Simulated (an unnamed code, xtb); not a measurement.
One start relaxed at several levels (xtb for GFN2-xTB, else the unnamed code in def2-TZVP; the unnamed code runs restricted): [GeH5O4]+ (intended: SMILES [OH][Ge]([OH])([OH])[OH2+]), flat 2D drawing taken as the geometry.

```xyz
10

O     -1.6425     0.9553    -0.1714
Ge    -0.2887    -0.1268     0.2499
O      1.0651    -1.2089     0.6712
O     -1.3107    -0.9301     1.4711
O      0.7334     0.6764    -0.9713
H     -1.5301     1.6227    -0.8559
H      1.9068    -1.1257     0.2148
H     -0.9539    -1.6525     1.9975
H      1.6466     0.3859    -1.1046
H      0.3741     1.4037    -1.5013
```
Charge +1, spin multiplicity 1.

The start has about Cs symmetry, which a relaxation tends to keep; saddle points are then followed down their imaginary modes, and whether a run stops on one can hang on numerical noise. Bonds are judged by distance (1.2 times the sum of covalent radii, 1.32 for bridging hydrogen, 1.5 where pieces are held stiffly; atoms across a flat four-ring of two O, N, S or halogen bridges, and doubly bridged s-block atoms, are not joined).

| level | first stationary point | lowering from it (kcal/mol) | final structure | point group | Ge–O bonds (Å) | O–H bonds (Å) | lowest mode (cm⁻¹) | rough cost (core-s, shared machine) |
|---|---|---|---|---|---|---|---|---|
| GFN2-xTB | saddle of order 2, 237i, 75i cm⁻¹ | 2.1 | complex of GeH3O3 + H2O (closest contact O···H 2.1 Å, total charge +1), O.[OH][Ge]([OH])=[OH+] | Cs | 1.648 to 1.666 | 0.964 to 0.973 | 43 | - |
| PBE | minimum of the loosely bound pieces | 0.0 | complex of GeH3O3 + H2O (closest contact O···H 1.5 Å, total charge +1), O.[OH][Ge]([OH])=[OH+] | Cs | 1.710 to 1.729 | 0.975 to 1.044 | 49 | 400 |
| PBE0 | minimum of the loosely bound pieces | 0.0 | complex of GeH3O3 + H2O (closest contact O···H 1.5 Å, total charge +1), O.[OH][Ge]([OH])=[OH+] | Cs | 1.685 to 1.701 | 0.964 to 1.020 | 46 | 500 |

Which piece holds the charge is not read from the run.
GFN2-xTB: Another start of this set ends 17.6 kcal/mol lower at this level (the intended structure, SMILES [OH][Ge]([OH])([OH])[OH2+]; C1).
GFN2-xTB: At the end point: Distances between the pieces and their soft modes are only loosely converged.
PBE: Another start of this set ends 15.7 kcal/mol lower at this level (the intended structure, SMILES [OH][Ge]([OH])([OH])[OH2+]; C1).
PBE, PBE0: The run left the plane of its flat start without a push: numerical noise or an electronic solution of lower symmetry broke it.
PBE, PBE0: Distances between the pieces and their soft modes are only loosely converged.
PBE0: Another start of this set ends 20.6 kcal/mol lower at this level (the intended structure, SMILES [OH][Ge]([OH])([OH])[OH2+]; C1).
